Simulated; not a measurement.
The germanium ion Ge4+, 28 electrons, occupied as [Ne] 3s1.75 3p6 3d10 4d0.25 (fractional occupations, a model configuration). Calculated with a radial shooting solver on a logarithmic mesh with Libxc functionals: Dirac Kohn-Sham, SOGGA, spin-unpolarised, spherical densities, finite nucleus; open shells fill j = l - 1/2 first; Fermi nuclear charge, rms radius 4.0742 fm.

Unscreened Slater integrals over Kohn-Sham orbitals (hartree). Large and small components are both included. Empty in this configuration: 4s1/2.

integral,value
"F0(4d3/2,4d3/2)",0.33625
"F2(4d3/2,4d3/2)",0.17637
"F0(4d3/2,3d5/2)",0.44851
"F2(4d3/2,3d5/2)",0.080768
"G2(4d3/2,3d5/2)",0.033782
"G4(4d3/2,3d5/2)",0.024534
"F0(4d3/2,3d3/2)",0.44880
"F2(4d3/2,3d3/2)",0.080433
"G0(4d3/2,3d3/2)",0.033385
"G2(4d3/2,3d3/2)",0.033844
"F0(4d3/2,3p3/2)",0.45109
"F2(4d3/2,3p3/2)",0.072337
"G1(4d3/2,3p3/2)",0.028637
"G3(4d3/2,3p3/2)",0.022693
"F0(4d3/2,4s1/2)",0.39289
"G2(4d3/2,4s1/2)",0.14437
"F0(3d5/2,3d5/2)",1.2976
"F2(3d5/2,3d5/2)",0.61033
"F4(3d5/2,3d5/2)",0.38166
"F0(3d5/2,3d3/2)",1.3016
"F2(3d5/2,3d3/2)",0.61207
"G2(3d5/2,3d3/2)",0.61114
"G4(3d5/2,3d3/2)",0.38218
"F0(3d5/2,3p3/2)",1.3397
"F2(3d5/2,3p3/2)",0.63829
"G1(3d5/2,3p3/2)",0.78079
"G3(3d5/2,3p3/2)",0.47880
"F0(3d5/2,4s1/2)",0.64591
"G2(3d5/2,4s1/2)",0.068713
"F0(3d3/2,3d3/2)",1.3056
"F2(3d3/2,3d3/2)",0.61384
"F0(3d3/2,3p3/2)",1.3438
"F2(3d3/2,3p3/2)",0.63988
"G1(3d3/2,3p3/2)",0.78177
"G3(3d3/2,3p3/2)",0.47950
"F0(3d3/2,4s1/2)",0.64641
"G2(3d3/2,4s1/2)",0.067954
"F0(3p3/2,3p3/2)",1.3958
"F2(3p3/2,3p3/2)",0.69798
"F0(3p3/2,4s1/2)",0.65298
"G1(3p3/2,4s1/2)",0.048451
"F0(4s1/2,4s1/2)",0.51389

Cost: the calculation behind this needed 0.1 s of wall time on one thread (processor not recorded).
